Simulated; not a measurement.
`C[SiH](C)OP` + `CO[SiH2][SiH3]` → `CO[SiH2]P` + `C[SiH](C)O[SiH3]`  (redistribution)

Program: an electronic-structure code. Geometries: PBE0-D4/def2-TZVP. ΔE: electronic, gas phase. CCSD(T)/CBS is the MP2 limit (def2-TZVPP, def2-QZVPP) plus CCSD(T) − MP2 in def2-TZVPP, frozen cores. Functionals use def2-TZVPP. B3LYP here is the variant with VWN-RPA as its local correlation; programs differ in this. One conformer a species, not always the lowest.

| level | ΔE (kJ/mol) | difference from CCSD(T)/CBS |
| --- | --- | --- |
| PBE-D4 | -128.9 | 14.3 |
| r2SCAN-D4 | -141.9 | 1.3 |
| PBE0-D4 | -135.1 | 8.1 |
| B3LYP-D4 | -137.3 | 5.9 |
| ωB97X-V | -135.7 | 7.5 |
| ωB97M-V | -140.4 | 2.8 |
| B2PLYP | -141.3 | 1.9 |
| PBE | -127.8 | 15.4 |
| r2SCAN | -141.6 | 1.6 |
| PBE0 | -134.1 | 9.1 |
| B3LYP | -135.7 | 7.5 |
| HF/def2-TZVPP | -145.0 | -1.8 |
| MP2/def2-TZVPP | -150.5 | -7.3 |
| SCS-MP2/def2-TZVPP | -146.0 | -2.8 |
| CCSD/def2-TZVPP | -142.3 | 0.9 |
| CCSD(T)/def2-TZVPP | -141.9 | 1.3 |
| HF/def2-QZVPP | -145.2 | -2.0 |
| MP2/def2-QZVPP | -151.4 | -8.2 |
| SCS-MP2/def2-QZVPP | -147.0 | -3.8 |
| HF/CBS(def2) | -145.2 | -2.0 |
| MP2/CBS(def2) | -151.9 | -8.7 |
| CCSD/CBS(def2) | -143.7 | -0.5 |
| CCSD(T)/CBS | -143.2 | 0 |

Largest T1 diagnostic among the species: 0.012.

From PBE to PBE0 (25 % exact exchange), in def2-TZVPP and without D4, ΔE moves by −6.3 kJ/mol.

CCSD(T)/CBS has its own doubt, a few kJ/mol and more with outer-core shells, so smaller differences from it don't rank the levels.

Wall times of runs on species here (11 to 15 atoms): PBE-D4/def2-TZVPP single point (4 runs), 2.4 to 8.5 s each on 2 to 4 threads, plus one NVIDIA H100 GPU for one of the runs; PBE0-D4/def2-TZVP vibrational analysis, 2.9 min on 4 threads. They ran on various AMD EPYC and Intel Xeon processors (where recorded). Some hosts and some GPUs were shared, so the times are rough. The program was a development build.
